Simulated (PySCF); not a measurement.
Geometry:
```json
{"atom": "Ag1", "x (Å)": "-0.043", "y (Å)": "0.007", "z (Å)": "-0.691"}
{"atom": "N2", "x (Å)": "-0.019", "y (Å)": "-0.007", "z (Å)": "1.444"}
{"atom": "C3", "x (Å)": "1.140", "y (Å)": "-0.091", "z (Å)": "2.111"}
{"atom": "C4", "x (Å)": "1.201", "y (Å)": "-0.094", "z (Å)": "3.500"}
{"atom": "C5", "x (Å)": "0.016", "y (Å)": "-0.006", "z (Å)": "4.224"}
{"atom": "C6", "x (Å)": "-1.188", "y (Å)": "0.081", "z (Å)": "3.530"}
{"atom": "C7", "x (Å)": "-1.161", "y (Å)": "0.077", "z (Å)": "2.141"}
{"atom": "H8", "x (Å)": "2.048", "y (Å)": "-0.158", "z (Å)": "1.508"}
{"atom": "H9", "x (Å)": "2.169", "y (Å)": "-0.164", "z (Å)": "3.998"}
{"atom": "H10", "x (Å)": "0.030", "y (Å)": "-0.005", "z (Å)": "5.316"}
{"atom": "H11", "x (Å)": "-2.143", "y (Å)": "0.151", "z (Å)": "4.053"}
{"atom": "H12", "x (Å)": "-2.083", "y (Å)": "0.142", "z (Å)": "1.559"}
{"atom": "N13", "x (Å)": "-0.068", "y (Å)": "0.009", "z (Å)": "-2.726"}
{"atom": "Si14", "x (Å)": "-0.006", "y (Å)": "1.524", "z (Å)": "-3.537"}
{"atom": "Si15", "x (Å)": "-0.035", "y (Å)": "-1.506", "z (Å)": "-3.540"}
{"atom": "H16", "x (Å)": "1.269", "y (Å)": "1.753", "z (Å)": "-4.307"}
{"atom": "H17", "x (Å)": "-0.116", "y (Å)": "2.659", "z (Å)": "-2.558"}
{"atom": "H18", "x (Å)": "-1.117", "y (Å)": "1.707", "z (Å)": "-4.537"}
{"atom": "H19", "x (Å)": "-1.147", "y (Å)": "-1.662", "z (Å)": "-4.545"}
{"atom": "H20", "x (Å)": "-0.172", "y (Å)": "-2.641", "z (Å)": "-2.565"}
{"atom": "H21", "x (Å)": "1.237", "y (Å)": "-1.761", "z (Å)": "-4.306"}
```

Level of theory: B3LYP/pcSseg-1 (def2-TZVP on Ag) with gauge-including orbitals, geometry: PBE0-D3(BJ)/def2-SVP, in PySCF 2.14 (averaged over atoms made equivalent by symmetry, fast rotation or ring inversion, scalar relativity only through the core potential, no solvent model, single conformer).

Scale: 13C (σref 179.24), 1H (σref 31.38), 29Si (σref 337.86) vs TMS; 15N (σref 263.54) vs NH3 (reference shieldings calculated alike).

```tsv
atoms	nucleus	count	δ (ppm)
H9/H11	1H	2	7.43
N2	15N	1	293.7
C3/C7	13C	2	158.9
C4/C6	13C	2	131.5
H8/H12	1H	2	8.56
C5	13C	1	?
Si14/Si15	29Si	2	-58.1
H10	1H	1	?
H16/H17/H18/H19/H20/H21	1H	6	4.90
N13	15N	1	?
```

**Question.** Estimate the values marked ?.

**Answer.** 
- C5: 145.8 ppm, carbon bonded to 2 C, H
- H10: 7.88 ppm, hydrogen on a carbon bonded to 2 C
- N13: -15.7 ppm, nitrogen bonded to Ag, 2 Si

Ag is described by an effective core potential, so it has no shielding of its own here; spin–orbit effects on the atoms bonded to it, which can be large, are absent, and the values of these neighbours are rough. Shifts are as computed, not scaled to solution data. Of 1309 compounds with measured shifts, 239 miss one by over three times the rms of a fit or turn the order of signals round; such compounds aren't used in these exercises. Experimental scales use liquid or dissolved standards, which lie at an offset from isolated NH3 (liquid NH3: subtract about 20 ppm). Unscaled 15N shifts of sp2 nitrogen come out 20 to 40 ppm too high even then.

The B3LYP/pcSseg-1 Ag:def2-TZVP NMR shielding run behind this (21 atoms in its input) took 94 s of wall time on one thread of Arm Neoverse V1, with a peak memory of 1.5 GiB. The host was shared, so the time is rough.
